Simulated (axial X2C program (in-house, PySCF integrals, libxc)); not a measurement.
## Spin–orbit effects down a group: molecules with C, HF

All values come from calculations with an in-house all-electron X2C program for linear molecules (integrals from PySCF), spin-free (one-electron X2C) or two-component (2c: spin–orbit coupling with atomic mean-field Coulomb and Gaunt terms, which also bring small scalar terms), in Dyall basis sets with cores contracted in-house; open shells are unrestricted.

Basis sets: C dyall-v3z, Cs dyall-cv3z, Fr dyall-cv3z, H dyall-v3z, K dyall-cv3z, Li dyall-cv3z, Na dyall-cv3z, Rb dyall-cv3z.

| molecule | spin-free state | Re (Å) | ωe (cm⁻¹) | De (eV) | 2c state | Re 2c (Å) | ωe 2c (cm⁻¹) | De 2c (eV) |
| --- | --- | --- | --- | --- | --- | --- | --- | --- |
| CH | M_S = 1/2, Λ = 1 | 1.105 | 3038.4 | 2.39 | Ω = 1/2 | 1.105 | 3038.1 | 2.39 |
| LiC | M_S = 3/2, Λ = 0 | 1.881 | 715.4 | 1.95 | Ω = 3/2 | 1.881 | 715.3 | 1.95 |
| NaC | M_S = 3/2, Λ = 0 | 2.239 | 454.0 | 1.31 | Ω = 3/2 | 2.239 | 454.0 | 1.31 |
| KC | M_S = 3/2, Λ = 0 | 2.584 | 358.7 | 1.45 | Ω = 3/2 | 2.584 | 358.7 | 1.45 |
| RbC | M_S = 3/2, Λ = 0 | 2.708 | 319.6 | 1.46 | Ω = 3/2 | 2.708 | 319.7 | 1.46 |
| CsC | M_S = 3/2, Λ = 0 | 2.835 | 297.0 | 1.61 | Ω = 3/2 | 2.834 | 297.2 | 1.61 |
| FrC | M_S = 3/2, Λ = 0 | 2.895 | 289.7 | 1.45 | Ω = 3/2 | 2.886 | 291.6 | 1.46 |

Problem. Work out the shifts from the spin-free to the two-component result.

Solution. 

```csv
molecule,2c state,ΔRe (Å),Δωe (cm⁻¹),ΔDe (eV)
CH,Ω = 1/2,0.000,-0.3,0.00
LiC,Ω = 3/2,0.000,-0.1,0.00
NaC,Ω = 3/2,0.000,0.0,0.00
KC,Ω = 3/2,0.000,0.0,0.00
RbC,Ω = 3/2,0.000,0.1,0.00
CsC,Ω = 3/2,-0.001,0.2,0.00
FrC,Ω = 3/2,-0.009,1.9,0.01
```

Shifts of one unit in the last digit are rounding.

Each entry is the lowest single determinant of a limited PBE0 search at one distance. De goes to single-determinant-based atoms at the same level (for ions the charge split of lowest energy) and is withheld (n/a) where an atom does not fit its ground term or J level. Main or longest-lived isotopes. One determinant is a doubtful description, or other states lie close, for CH, LiC, NaC, KC, RbC, CsC, FrC; these need not be ground states, and all values refer to the states named. With several unpaired electrons the Ω given is that of one determinant, not necessarily of the lowest component. Some light 2c atoms are not at their ground J level, so De misses part of their lowering (0.04 eV or less).

Time and hardware: 14 timed runs behind this (inputs of 2 atoms) needed 0.23 to 12 s of wall time each (median 1.2 s), on one thread of various AMD EPYC and Arm Neoverse processors (where recorded). Some hosts were shared with other jobs, which can slow a run.
